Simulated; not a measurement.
Reactions of `OBSCO`.

Computed with an electronic-structure code on PBE0-D4/def2-TZVP structures; ΔE is electronic, products minus reactants. CCSD(T)/CBS adds triple-zeta CCSD(T) − MP2 to the extrapolated MP2 energy (def2 sets, frozen cores). This one scheme is used for every species. Each species was taken in one conformer, which may not be the lowest.

**Question.** Order these by ΔE at CCSD(T)/CBS, lowest first. (Best estimate.)
A. `OBSCO` + `CCCCl` → `OBCCCl` + `CSCO`
B. `OBSCO` + CH₃OH → `COBO` + `OCS`
C. `OBSCO` + `C[SiH2][SiH2]F` → `OB[SiH2][SiH2]F` + `CSCO`
D. `OBSCO` + `NC[SiH3]` → `NCBO` + `OCS[SiH3]`

**Answer.** B (-55.6 kJ/mol), D (-6.7 kJ/mol), A (+71.0 kJ/mol), C (+126.0 kJ/mol).

Largest T1 diagnostic: 0.014, for `OB[SiH2][SiH2]F`.

Wall times of runs on species here: PBE0-D4/def2-TZVP vibrational analysis (8 runs), 29 s to 3.3 min each. They ran on 2 to 4 threads of various AMD EPYC, Arm Neoverse and Intel Xeon processors (where recorded). Some shared hosts; development build.
